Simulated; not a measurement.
# Ligand exchange: GaHBr2 + BHF2 → GaH2Br + BBrF2

Species: GaHBr2 `[Br][GaH][Br]`, singlet; BHF2 `FBF`, singlet; GaH2Br `[GaH2][Br]`, singlet; BBrF2 `FB(F)Br`, singlet. The partners trade Br for H: Ga–Br and B–H bonds give way to Ga–H and B–Br.

Shapes, held fixed at every level: PBE0-D4/def2-TZVP. Programs: an electronic-structure code. The zero-point and thermal change to 298 K, harmonic and unscaled (PBE0-D4/def2-TZVP), is -6.5 kJ/mol.

```json
{"level": "PBE-D4/def2-TZVPP", "kind": "GGA", "ΔH(298 K) (kJ/mol)": "+58.0", "less CCSD(T)/def2-TZVPP": "-7.3", "core time (sum over the molecules)": "14 s"}
{"level": "r2SCAN-D4/def2-TZVPP", "kind": "meta-GGA", "ΔH(298 K) (kJ/mol)": "+60.4", "less CCSD(T)/def2-TZVPP": "-4.9", "core time (sum over the molecules)": "32 s"}
{"level": "B3LYP-D4/def2-TZVPP", "kind": "global hybrid", "ΔH(298 K) (kJ/mol)": "+66.2", "less CCSD(T)/def2-TZVPP": "+0.9", "core time (sum over the molecules)": "25 s"}
{"level": "PBE0-D4/def2-TZVPP", "kind": "global hybrid", "ΔH(298 K) (kJ/mol)": "+62.2", "less CCSD(T)/def2-TZVPP": "-3.1", "core time (sum over the molecules)": "18 s"}
{"level": "r2SCAN0-D4/def2-TZVPP", "kind": "global hybrid", "ΔH(298 K) (kJ/mol)": "+64.0", "less CCSD(T)/def2-TZVPP": "-1.3", "core time (sum over the molecules)": "36 s"}
{"level": "wB97M-V/def2-TZVPP", "kind": "range-separated hybrid", "ΔH(298 K) (kJ/mol)": "+61.4", "less CCSD(T)/def2-TZVPP": "-3.9", "core time (sum over the molecules)": "71 s"}
{"level": "CCSD(T)/def2-TZVPP", "kind": "coupled cluster or CI", "ΔH(298 K) (kJ/mol)": "+65.3", "less CCSD(T)/def2-TZVPP": "0.0", "core time (sum over the molecules)": "2.1 min"}
```

The highest level, CCSD(T)/def2-TZVPP, gives ΔH(298 K) = +65.3 kJ/mol; the levels span +58.0 to +66.2. The column of differences is taken from that level and isn't an error. No measured value is set beside it here. Relativity is left out for Br, Ga. Outer-core shells of Br, Ga are correlated, in sets that cover them unevenly. Core time is wall time times threads, on shared x86 and Arm servers, and rough.

Timing: 32 timed runs behind this (inputs of 4 atoms) took 0.6 to 67 s of wall time each (median 3.3 s), on 2 to 4 threads of Arm Neoverse N1 (where recorded). For example: PBE-D4/def2-TZVPP single point (4 runs), 0.75 to 2.7 s each; B3LYP-D4/def2-TZVPP single point (4 runs), 0.85 to 5.5 s each; wB97M-V/def2-TZVPP single point (4 runs), 2.9 to 15 s each; PBE0-D4/def2-TZVP vibrational analysis (4 runs), 14 to 67 s each. The times give a sense of scale, and aren't a controlled comparison. Some hosts were shared, so the times are rough. The program was a development build.
